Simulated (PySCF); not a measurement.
Constitutional and geometric isomers with formula CH8N2Si. Isolated molecules, 0 K electronic values unless said otherwise. One relaxed conformer stands for each flexible species; it need not be the lowest. Strings in code marks are SMILES.

All values below come from PySCF with B3LYP-D3(BJ)/def2-TZVP. B3LYP has the VWN-RPA correlation part, as in Gaussian. Delta-SCF ions had no search for a lower state. Excitations are Tamm–Dancoff values on a coarser integration grid. The basis has no diffuse functions, so Rydberg states are missing or too high.

| species | HOMO–LUMO gap (eV) | vertical ionisation energy (Delta-SCF) (eV) | T1 excitation (TDA) (eV) | HOMO (eV) | S1 oscillator strength |
|---|---|---|---|---|---|
| `CN[SiH2]N` | 7.01 | 8.72 | 5.80 | -6.39 | 0.011 |
| `C(N)([SiH3])N` | 6.91 | 8.99 | 5.59 | … | 0.024 |
| `NC[SiH2]N` | 6.36 | … | 5.29 | … | 0.005 |
| `NCN[SiH3]` | 6.71 | … | 5.39 | … | 0.043 |

Task: Some entries are withheld; supply them.

Result: 
- `C(N)([SiH3])N`, HOMO (eV): -6.64
- `NC[SiH2]N`, vertical ionisation energy (Delta-SCF) (eV): 8.53
- `NC[SiH2]N`, HOMO (eV): -6.13
- `NCN[SiH3]`, vertical ionisation energy (Delta-SCF) (eV): 8.79
- `NCN[SiH3]`, HOMO (eV): -6.54
